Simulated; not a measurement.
Results of a calculation; reference values are marked as such.
Ra V, 84 electrons, occupied as [Hg] 6p4. Code: a radial shooting solver on a logarithmic mesh with Libxc functionals. Model: scalar-relativistic Kohn-Sham, B86b exchange with PBE correlation, spin-polarised, spherical densities, point nucleus; open shells are filled with parallel spins first (spin-orbit coupling, left out, can overturn this in heavy ions).

Normalised radial functions P(r) = r R(r), r in bohr:

r	6s down
0.002895	0.1020
0.003344	0.1079
0.003862	0.1131
0.004496	0.1172
0.005192	0.1194
0.006044	0.1193
0.006981	0.1162
0.008062	0.1095
0.009385	0.0976
0.01084	0.0813
0.01262	0.0580
0.01457	0.0301
0.01683	-0.0031
0.01959	-0.0428
0.02263	-0.0825
0.02634	-0.1230
0.03042	-0.1554
0.03541	-0.1772
0.0409	-0.1799
0.04723	-0.1598
0.05499	-0.1106
0.06351	-0.0386
0.07393	0.0559
0.08538	0.1481
0.09861	0.2223
0.1148	0.2560
0.1326	0.2264
0.1543	0.1236
0.1782	-0.0264
0.2075	-0.1994
0.2396	-0.3232
0.2768	-0.3566
0.3222	-0.2629
0.3721	-0.0634
0.4332	0.2036
0.5003	0.4239
0.5777	0.5289
0.6726	0.4587
0.7768	0.2224
0.9043	-0.1431
1.044	-0.5048
1.206	-0.7896
1.404	-0.9420
1.622	-0.9324
1.888	-0.7925
2.18	-0.5943
2.538	-0.3802
2.931	-0.2160
3.385	-0.1055
3.941	-0.0411
4.551	-0.0138
5.298	-0.0034
6.119	-0.0007

6s down: eigenvalue -69.236 eV, 5 radial nodes at r = 0.0166, 0.0677, 0.174, 0.386, 0.855 bohr, <r> = 1.62 bohr, 90 % of the charge inside 2.29 bohr.

Cost: the calculation behind this took 0.44 s of wall time on one thread (processor not recorded).
